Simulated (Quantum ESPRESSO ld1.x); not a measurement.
Species: Np+. Configuration: [Rn] 5f4 6d2 (not the ground configuration). All-electron calculation, Dirac Kohn-Sham, relativistic LDA (MacDonald-Vosko exchange, VWN5 correlation), spin-unpolarised, spherical densities, point nucleus; open shells are shared between the two j in proportion to 2j + 1. Program: ld1.x of Quantum ESPRESSO 7.5.

Radial electron density D(r) = 4 pi r^2 rho(r):

```
   r/bohr * D(r) (the largest magnitude, 180, reaches the edge; | marks zero)
 0.001387 |          *
 0.001615 |            *
 0.001895 |               *
 0.002206 |                  *
 0.002589 |                     *
 0.003014 |                         *
 0.003537 |                             *
  0.00415 |                                 *
 0.004831 |                                    *
  0.00567 |                                       *
 0.006601 |                                         *
 0.007746 |                                           *
  0.00909 |                                           *
  0.01058 |                                          *
  0.01242 |                                         *
  0.01446 |                                       *
  0.01697 |                                      *
  0.01991 |                                      *
  0.02318 |                                        *
   0.0272 |                                             *
  0.03166 |                                                 *
  0.03716 |                                                     *
  0.04326 |                                                      *
  0.05076 |                                                   *
  0.05957 |                                               *
  0.06935 |                                            *
  0.08138 |                                             *
  0.09474 |                                                 *
   0.1112 |                                                    *
   0.1305 |                                                   *
   0.1519 |                                            *
   0.1782 |                                   *
   0.2075 |                                *
   0.2435 |                                   *
   0.2835 |                                      *
   0.3327 |                                   *
   0.3904 |                          *
   0.4545 |                  *
   0.5333 |             *
   0.6209 |            *
   0.7286 |          *
    0.855 |        *
   0.9954 |      *
    1.168 |    *
     1.36 |   *
    1.596 |  *
    1.873 | *
     2.18 |*
    2.558 |*
    2.978 *
    3.495 *
    4.069 *
    4.775 *
    5.604 *
    6.523 *
    7.655 *
    8.912 *
    10.46 *
```

D(r) has 4 maxima, at r = 0.00866, 0.0416, 0.116, 0.286 bohr, and minima at 0.0178, 0.0733, 0.206 bohr, inside which lie 2.07, 10.90, 30.22 electrons.

Time and hardware: the calculation behind this took 2.6 s on one thread (processor not recorded).
